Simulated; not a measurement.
`C[SiH](N)[GaH2]` and `C[SiH](N)O[SiH3]` differ in one atom or group.

PBE0-D4/def2-TZVP geometries, multiplicity 1. Each molecule was computed in one conformer, which needn't be the lowest.

Scalar relativity is left out up to krypton.

```
                             property  `C[SiH](N)[GaH2]`
HOMO energy (ωB97M-V/def2-TZVPP) / eV              -9.01
    LUMO energy (PBE/def2-TZVPP) / eV              -2.66
LUMO energy (ωB97M-V/def2-TZVPP) / eV              -0.17
  HOMO–LUMO gap (PBE/def2-TZVPP) / eV               3.05
 HOMO–LUMO gap (PBE0/def2-TZVPP) / eV               5.05
   LUMO energy (PBE0/def2-TZVPP) / eV              -1.87
```

Problem. What does the change do to each property? (Estimate.)

Solution. Computed: 
| property | `C[SiH](N)O[SiH3]` | shift |
| --- | --- | --- |
| HOMO energy (ωB97M-V/def2-TZVPP) / eV | -10.08 | -1.07 |
| LUMO energy (PBE/def2-TZVPP) / eV | -0.46 | 2.20 |
| LUMO energy (ωB97M-V/def2-TZVPP) / eV | 1.91 | 2.08 |
| HOMO–LUMO gap (PBE/def2-TZVPP) / eV | 5.72 | 2.67 |
| HOMO–LUMO gap (PBE0/def2-TZVPP) / eV | 8.02 | 2.97 |
| LUMO energy (PBE0/def2-TZVPP) / eV | 0.37 | 2.24 |

With PBE0 the HOMO falls by 0.74 eV and the LUMO rises by 2.24 eV, so the gap widens by about 2.98 eV. PBE moves the HOMO by -0.48 eV and ωB97M-V by -1.07 eV.

Positive LUMOs are unbound, so they and the gaps depend on the basis.

Wall-clock times of runs on species here (12 to 14 atoms): PBE0-D4/def2-TZVPP single point (2 runs), 1.9 to 4.2 s each on 2 to 4 threads, plus one NVIDIA H100 GPU for one of the runs; PBE0-D4/def2-TZVP vibrational analysis, 2.8 min on 4 threads. They ran on AMD EPYC 7R13 or Arm Neoverse V1. The hosts and some GPUs were shared with other jobs. The program was a development build.
